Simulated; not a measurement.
Ra3+, configuration [Hg] 6p5. All-electron calculation, Dirac Kohn-Sham, PBEsol, spin-unpolarised, spherical densities, finite nucleus; open shells fill j = l - 1/2 first; Fermi nuclear charge, rms radius 5.7211 fm. Program: a radial shooting solver on a logarithmic mesh with Libxc functionals.

Normalised radial functions P(r) = r R(r) (large component), r in bohr:

```
   r/bohr * 5p3/2 (the largest magnitude, 1.15, reaches the edge; | marks zero)
0.0005715                             *
0.0009163                             *
 0.001469                             *
 0.002336                             *
 0.003745                             |*
 0.006005                             |*
 0.009627                             |  *
  0.01531                             |    *
  0.02455                             |       *
  0.03935                             |       *
  0.06309                             |*
   0.1003                   *         |
   0.1609                      *      |
   0.2579                             |              *
   0.4135                             |     *
   0.6576  *                          |
    1.054      *                      |
     1.69                        *    |
     2.71                             *
    4.309                             *
    6.909                             *
    11.08                             *
```

5p3/2: eigenvalue -173.18 eV, 3 radial nodes at r = 0.0660, 0.187, 0.447 bohr, <r> = 0.849 bohr, 90 % of the charge inside 1.21 bohr.

The calculation behind this took 0.24 s on one thread (processor not recorded).
